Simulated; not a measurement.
`OC#[C][GeH3]` + H₂O → `OC#CO` + GeH₄  (formal hydrolysis of a C–Ge bond)

Program: an electronic-structure code. Geometries: PBE0-D4/def2-TZVP. ΔE: electronic, gas phase. CCSD(T)/CBS is the MP2 limit (def2-TZVPP, def2-QZVPP) plus CCSD(T) − MP2 in def2-TZVPP, frozen cores. This one scheme is used for every species. DFT in def2-TZVPP. B3LYP here is the variant with VWN-RPA as its local correlation; programs differ in this. HSE06 is defined as in plane-wave codes. For Ge outer-core shells are correlated without core-valence functions, which leaves a few kJ/mol of doubt a bond. Scalar relativity is left out up to krypton. Each species was taken in one conformer, which may not be the lowest.

```json
{"level": "revPBE-D4", "ΔE (eV)": "1.24"}
{"level": "B3LYP-D4", "ΔE (eV)": "1.28"}
{"level": "BHLYP-D4", "ΔE (eV)": "1.35"}
{"level": "ωB97X-V", "ΔE (eV)": "1.30"}
{"level": "r2SCANh", "ΔE (eV)": "1.34"}
{"level": "HSE06", "ΔE (eV)": "1.26"}
{"level": "CAM-B3LYP", "ΔE (eV)": "1.24"}
{"level": "HF/def2-QZVPP", "ΔE (eV)": "1.37"}
```

What does CCSD(T)/CBS give? (Best estimate.)

Computed: +1.51 eV. The listed levels differ from it by -0.27, -0.23, -0.16, -0.21, -0.17, -0.25, -0.27, -0.14 eV.

Largest T1 diagnostic among the species: 0.013.

From PBE to PBE0 (25 % exact exchange), in def2-TZVPP and without D4, ΔE moves by +0.06 eV. In def2-TZVPP, CCSD(T) changes the Hartree–Fock value by +0.12 eV (the triples alone add +0.02 eV) and MP2 changes it by +0.23 eV.

CCSD(T)/CBS has its own doubt, a few kJ/mol and more with outer-core shells, so smaller differences from it don't rank the levels.

Wall-clock times of runs on species here (3 to 8 atoms): revPBE-D4/def2-TZVPP single point (4 runs), 0.2 to 2.4 s each; BHLYP-D4/def2-TZVPP single point (4 runs), 0.25 to 3.5 s each; CCSD(T)/def2-TZVPP single point (4 runs), 0.3 s to 1.9 min each; PBE0-D4/def2-TZVP vibrational analysis (4 runs), 0.8 s to 2.1 min each. They ran on 2 threads of Arm Neoverse V1 or Arm Neoverse V2 (where recorded). Some hosts were shared, so the times are rough. The program was a development build.
